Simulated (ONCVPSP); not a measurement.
**I (Z = 53): ONCV pseudisation with PBEsol, fully relativistic reference atom.**

ONCVPSP 4.0.1 was run on this input:

```
# ATOM AND REFERENCE CONFIGURATION
# atsym  z   nc   nv     iexc    psfile
  I 53.00    9    2  -116133      upf
#
#   n    l    f
    1    0    2.00
    2    0    2.00
    2    1    6.00
    3    0    2.00
    3    1    6.00
    3    2   10.00
    4    0    2.00
    4    1    6.00
    4    2   10.00
    5    0    2.00
    5    1    5.00
#
# PSEUDOPOTENTIAL AND OPTIMIZATION
# lmax
    1
#
#   l,   rc,      ep,       ncon, nbas, qcut
    0    0.90    0.00    3    8    6.00
    1    1.55    0.00    5    8    5.20
#
# LOCAL POTENTIAL
# lloc, lpopt,  rc(5),   dvloc0
    4    1    0.85    6.00
#
# VANDERBILT-KLEINMAN-BYLANDER PROJECTORs
# l, nproj, debl
    0    2    3.80
    1    2    0.50
#
# MODEL CORE CHARGE
# icmod, fcfact, rcfact
    3    2.00    1.25
#
# LOG DERIVATIVE ANALYSIS
# epsh1, epsh2, depsh
   -2.00    5.00    0.02
#
# OUTPUT GRID
# rlmax, drl
    6.00    0.01
#
# TEST CONFIGURATIONS
# ncnf
    4
# nvcnf
#   n    l    f
    2
    5    0    2.00
    5    1    4.00
#
    2
    5    0    2.00
    5    1    3.00
#
    2
    5    0    2.00
    5    1    2.00
#
    2
    5    0    2.00
    5    1    4.50
#
```

Command:

```bash
oncvpspr.x < I.dat > I.out
```

Resulting log (shortened: citation, most of the input echo, consistency checks and plot data are left out):

```
ONCVPSP  (Optimized Norm-Conservinng Vanderbilt PSeudopotential)
relativistic version 4.0.1

#   n    l    f        energy (Ha)
    1    0    2.00    -1.2106851D+03
    2    0    2.00    -1.8699968D+02
    2    1    6.00    -1.6450145D+02    -1.7547147D+02
    3    0    2.00    -3.7734213D+01
    3    1    6.00    -3.0903523D+01    -3.2967602D+01
    3    2   10.00    -2.2064903D+01    -2.2499104D+01
    4    0    2.00    -6.6202969D+00
    4    1    6.00    -4.5535693D+00    -4.9568784D+00
    4    2   10.00    -1.8175575D+00    -1.8806380D+00
    5    0    2.00    -6.4043416D-01
    5    1    5.00    -2.4933359D-01    -2.8652038D-01

Reference configufation results
  iterations    25
  all-electron total energy (Ha)   -7.11605183D+03

Begin loop to  construct optimized pseudo wave functions
and semi-local pseudopoentials for all angular momenta

   Wellstate for l =  0  n =  7 kap= -1
     eigenvalue =   3.1596
     asymptotic potential =   3.6596
     half-point radius =  3.0073

Calculating optimized projector #   1

 for l=   0

    Fraction of norm inside rc  0.057438
    Optimizing pswf for qcut=   5.99 a_B^-1,  ecut=  17.96 Ha
    Residual kinetic energy error=  9.78D+00 Ha
 ERROR pspot:  first pseudo wave function has node,          program will stop
 ERROR pspot: try changing psp parameters for this l
```

The run stopped because the optimised pseudo-wave of the first projector has a node, so the radial equation cannot be inverted for a potential.

The run took about 0.87 s on one core of a shared server CPU.
